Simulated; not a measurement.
Program: an electronic-structure code. Geometries: PBE0-D4/def2-TZVP. ΔE: electronic, gas phase. CBS: MP2 limit from def2 TZ/QZ plus the TZ coupled-cluster correction, frozen cores. This one scheme is used for every species. DFT in def2-TZVPP. B3LYP here is the variant with VWN-RPA as its local correlation; programs differ in this. One conformer a species, not always the lowest.

`N#C[SiH2]N[SiH3]` + HCl → `N#C[SiH2]Cl` + `N[SiH3]`  (ligand exchange at the Si–N bond)

`N#C[SiH2]N[SiH3]`:

Cartesian coordinates in Å:
```
N 3.166 -1.022 -0.784
C 2.205 -0.391 -0.871
Si 0.650 0.627 -0.977
N -0.227 0.607 0.488
Si -1.446 -0.525 0.984
H 1.107 1.994 -1.309
H -0.155 0.017 -2.056
H 0.098 1.249 1.198
H -0.961 -1.434 2.056
H -1.795 -1.317 -0.221
H -2.642 0.195 1.492
```

HCl:

```xyz
2

Cl    0.339   -0.029   -0.541
H    -0.339    0.029    0.541
```

`N#C[SiH2]Cl`:

Cartesian coordinates in Å:
```
N -0.759 -2.077 1.050
C -0.424 -1.084 0.574
Si 0.092 0.523 -0.171
Cl 1.578 0.158 -1.513
H 0.593 1.382 0.918
H -1.081 1.097 -0.857
```

`N[SiH3]`:

Z-matrix (Å, degrees):
```
Si
N 1 1.720
H 1 1.486 2 107.9
H 1 1.494 2 116.0 3 -120.3
H 1 1.486 2 107.9 3 119.4
H 2 1.007 1 119.6 3 -168.6
H 2 1.007 1 119.6 3 49.2
```

| level | ΔE (kJ/mol) | difference from CCSD(T)/CBS |
| --- | --- | --- |
| LDA (SPW92) | -22.3 | -1.3 |
| B97M-V | -27.7 | -6.7 |
| B3LYP-D4 | -21.6 | -0.6 |
| BHLYP-D4 | -20.0 | 1.0 |
| BLYP | -29.8 | -8.8 |
| r2SCAN | -27.5 | -6.5 |
| RPA@PBE/def2-TZVPP | -16.0 | 5.0 |
| CCSD/def2-SVP | -16.9 | 4.1 |
| SCS-MP2/def2-TZVPP | -20.6 | 0.4 |
| HF/def2-QZVPP | -24.0 | -3.0 |
| CCSD(T)/CBS | -21.0 | 0 |

Largest T1 diagnostic among the species: 0.012.

In def2-TZVPP, CCSD(T) changes the Hartree–Fock value by +6.6 kJ/mol (the triples alone add +0.2 kJ/mol) and MP2 changes it by +3.4 kJ/mol. At CCSD(T), def2-SVP lies +4.6 kJ/mol from the extrapolated value and def2-TZVPP +2.9 kJ/mol. The D4 term adds +6.1 kJ/mol with B3LYP and +3.7 kJ/mol with PBE0; it sums over pairs of atoms, weighted by their polarisabilities, and B3LYP, whose exchange is more repulsive, gets the larger term.

CCSD(T)/CBS has its own doubt, a few kJ/mol and more with outer-core shells, so smaller differences from it don't rank the levels.

Wall times of runs on species here (2 to 11 atoms): CCSD(T)/def2-SVP single point (4 runs), 0.1 to 4.5 s each; BHLYP-D4/def2-TZVPP single point (4 runs), 0.25 to 3.4 s each; B97M-V/def2-TZVPP single point (4 runs), 0.7 to 9 s each; PBE0-D4/def2-TZVP relaxation (4 runs), 0.65 to 38 s each; MP2/def2-QZVPP single point (2 runs), 11 to 23 s each; PBE0-D4/def2-TZVP vibrational analysis (4 runs), 1.5 s to 2.5 min each. They ran on 2 to 4 threads of Arm Neoverse V1 or Arm Neoverse V2 (where recorded). Some hosts were shared with other jobs. The program was a development build.
